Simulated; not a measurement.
Program: an electronic-structure code. Geometries: PBE0-D4/def2-TZVP. ΔE: electronic, gas phase. CBS: MP2 limit from def2 TZ/QZ plus the TZ coupled-cluster correction, frozen cores. This one scheme is used for every species. Functionals use def2-TZVPP. def2 core potentials past Kr. For Sn outer-core shells are correlated without core-valence functions, which leaves a few kJ/mol of doubt a bond.

`[F][SnH2][C](F)(F)F` + `C#CC` → `CC#CC(F)(F)F` + `[F][SnH3]`  (formal exchange of groups at a C–Sn bond)

CCSD(T)/CBS gives -2.3 kcal/mol.

(1) Another level gave -4.1 kcal/mol. Which?
A. B97M-V/def2-TZVPP
B. BHLYP/def2-TZVPP
C. r2SCAN-D4/def2-TZVPP
D. revPBE-D4/def2-TZVPP

Largest T1 diagnostic among the species: 0.014.

Results:

(1) C. r2SCAN-D4 -4.1, BHLYP -5.1, B97M-V -7.0, revPBE-D4 -2.5 kcal/mol.

From r2SCAN to r2SCAN0 (25 % exact exchange), in def2-TZVPP and without D4, ΔE moves by −1.0 kcal/mol. In def2-TZVPP, CCSD(T) changes the Hartree–Fock value by +2.2 kcal/mol (the triples alone add +0.3 kcal/mol) and MP2 changes it by +1.7 kcal/mol. Leaving LDA and LC-ωPBE aside and taking each functional with its dispersion term where it has one, the values, not all of them listed here, spread over 5.6 kcal/mol, from B97M-V to BLYP-D4. LDA lies −3.1 kcal/mol from PBE without D4.

CCSD(T)/CBS has its own doubt, a few kJ/mol and more with outer-core shells, so smaller differences from it don't rank the levels.

Wall times of runs on species here (5 to 10 atoms): BLYP-D4/def2-TZVPP single point (4 runs), 0.6 to 2.6 s each on 2 to 4 threads; PBE0-D4/def2-TZVP vibrational analysis (4 runs), 21 s to 2.6 min each on 2 to 4 threads, plus one NVIDIA H100 GPU for one of the runs. They ran on various AMD EPYC and Arm Neoverse processors (where recorded). Some hosts and some GPUs were shared, and the program was a development build.
